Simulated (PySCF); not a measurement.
Isomers of C7H6N2.

All values: PBE0/def2-SVPD (PySCF) at GFN2-xTB geometries, gas phase, one conformer each. Core orbitals are frozen in the response; Δα² is half the sum of the squared differences of the principal polarisabilities.

Task: Rank by polarisability anisotropy Δα, lowest first.
A. imidazo[1,2-a]pyridine (`c1n2c(ncc2)ccc1`)
B. `C#Cc1cnncc1C`
C. `C1=CC=C2NN=CC2=C1`
D. `[N:1]#[C:2][CH:3]([C:4]#[N:5])[C@@H:6]1[CH:7]=[CH:8][CH2:9]1` with C2–C3–C6–C7 -73°

Result: D (4.93 Å³), C (9.25 Å³), B (9.82 Å³), A (10.31 Å³).

Task: Rank by HOMO–LUMO gap, highest first.
A. imidazo[1,2-a]pyridine (`C1=CC2=NC=CN2C=C1`)
B. `C#Cc1cnncc1C`
C. `c1ccc2[nH]ncc2c1`
D. `[N:1]#[C:2][CH:3]([C:4]#[N:5])[C@@H:6]1[CH:7]=[CH:8][CH2:9]1` with C2–C3–C6–C7 -73°

Result: D (7.62 eV), C (5.67 eV), A (5.13 eV), B (4.66 eV).

Task: Rank by dipole moment, lowest first.
A. imidazo[1,2-a]pyridine, `c1ccn2ccnc2c1`
B. `c1ccc2[nH]ncc2c1`
C. `[N:1]#[C:2][CH:3]([C:4]#[N:5])[C@@H:6]1[CH:7]=[CH:8][CH2:9]1` with C2–C3–C6–C7 -73°
D. `C#Cc1cnncc1C`

Result: B (1.73 D), A (3.32 D), D (4.65 D), C (4.89 D).

All values together:

| SMILES | μ (D) | HOMO (eV) | LUMO (eV) | α (Å³) | Δα (Å³) |
| --- | --- | --- | --- | --- | --- |
| c1ccc2[nH]ncc2c1 | 1.73 | -6.58 | -0.91 | 13.47 | 9.25 |
| C#Cc1cnncc1C | 4.65 | -6.67 | -2.01 | 13.88 | 9.82 |
| N#CC(C#N)[C@@H]1C=CC1 | 4.89 | -8.24 | -0.63 | 12.20 | 4.93 |
| c1ccn2ccnc2c1 | 3.32 | -6.22 | -1.09 | 13.80 | 10.31 |

Conformers: `[N:1]#[C:2][CH:3]([C:4]#[N:5])[C@@H:6]1[CH:7]=[CH:8][CH2:9]1` with C2–C3–C6–C7 -73°.

Run times: 4 timed runs behind this (TDDFT PBE0/def2-SVPD; inputs of 15 atoms) took 33 to 80 s of wall time each, on one thread of Arm Neoverse N1 or Arm Neoverse V2 (where recorded). Some hosts were shared, so the times are rough.
